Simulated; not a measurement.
The numbers below are computed, except where a source is named.
Species: Mc. Configuration: [Rn] 5f14 6d10 7s2 7p3 (a chosen configuration; the ground configuration is not known).

Level of theory: Dirac Kohn-Sham, LDA (Slater exchange, Perdew-Wang correlation), spin-unpolarised, spherical densities, finite nucleus; open shells fill j = l - 1/2 first; Fermi nuclear charge, rms radius 6.1 fm (estimated from 0.836 A^(1/3) + 0.57 fm) (a radial shooting solver on a logarithmic mesh with Libxc functionals).

Energy parts (eV):
part                       energy
total                 -1386561.57
kinetic                2043011.18
electron-nucleus      -3899358.24
Hartree                 489328.50
exchange-correlation    -19543.01

Orbitals (lengths in bohr, moments of r in powers of bohr; r(90%) holds 90 % of the orbital's charge):
| orbital | occ. | eigenvalue (eV) | <1/r> | r(90%) | <r^2> |
|---|---|---|---|---|---|
| 1s1/2 | 2 | -205744.0 | 199.3 | 0.0179 | 0.0001281 |
| 2s1/2 | 2 | -42368.03 | 54.00 | 0.0621 | 0.001807 |
| 2p1/2 | 2 | -41437.36 | 55.23 | 0.0519 | 0.001142 |
| 2p3/2 | 4 | -28803.39 | 29.68 | 0.0706 | 0.002288 |
| 3s1/2 | 2 | -11425.61 | 18.74 | 0.152 | 0.01204 |
| 3p1/2 | 2 | -10938.00 | 18.93 | 0.144 | 0.01042 |
| 3p3/2 | 4 | -7869.222 | 12.14 | 0.178 | 0.01639 |
| 3d3/2 | 4 | -7072.071 | 12.04 | 0.157 | 0.01195 |
| 3d5/2 | 6 | -6566.343 | 11.10 | 0.166 | 0.01345 |
| 4s1/2 | 2 | -3308.774 | 7.929 | 0.314 | 0.05414 |
| 4p1/2 | 2 | -3062.773 | 7.899 | 0.311 | 0.05213 |
| 4p3/2 | 4 | -2180.441 | 5.592 | 0.373 | 0.07602 |
| 4d3/2 | 4 | -1790.538 | 5.427 | 0.368 | 0.07175 |
| 4d5/2 | 6 | -1652.461 | 5.088 | 0.384 | 0.07842 |
| 4f5/2 | 6 | -1141.471 | 4.880 | 0.365 | 0.06646 |
| 4f7/2 | 8 | -1100.471 | 4.754 | 0.372 | 0.06936 |
| 5s1/2 | 2 | -883.7715 | 3.671 | 0.605 | 0.2071 |
| 5p1/2 | 2 | -770.9515 | 3.584 | 0.617 | 0.2130 |
| 5p3/2 | 4 | -512.2161 | 2.687 | 0.739 | 0.3064 |
| 5d3/2 | 4 | -346.1791 | 2.489 | 0.790 | 0.3413 |
| 5d5/2 | 6 | -310.3112 | 2.347 | 0.826 | 0.3733 |
| 6s1/2 | 2 | -172.7785 | 1.653 | 1.21 | 0.8327 |
| 6p1/2 | 2 | -130.2260 | 1.548 | 1.29 | 0.9337 |
| 5f5/2 | 6 | -112.6377 | 1.997 | 0.973 | 0.4895 |
| 5f7/2 | 8 | -104.6847 | 1.945 | 0.996 | 0.5129 |
| 6p3/2 | 4 | -72.5136 | 1.166 | 1.62 | 1.445 |
| 6d3/2 | 4 | -22.7200 | 0.9171 | 2.10 | 2.321 |
| 6d5/2 | 6 | -17.7921 | 0.8480 | 2.28 | 2.695 |
| 7s1/2 | 2 | -16.8962 | 0.6230 | 3.03 | 4.921 |
| 7p1/2 | 2 | -7.5994 | 0.5045 | 3.83 | 7.521 |
| 7p3/2 | 1 | -2.7836 | 0.3335 | 5.81 | 16.67 |

The highest occupied level is 7p3/2 at -2.784 eV. The electron density at the nucleus is 4.587e+07 e/bohr^3. Summed over all electrons, <r^2> = 91.51 bohr^2, which gives a Langevin (diamagnetic) susceptibility term of -72.5 x 10^-6 cm^3/mol.

Time and hardware: the calculation behind this needed 0.21 s on one thread (processor not recorded).
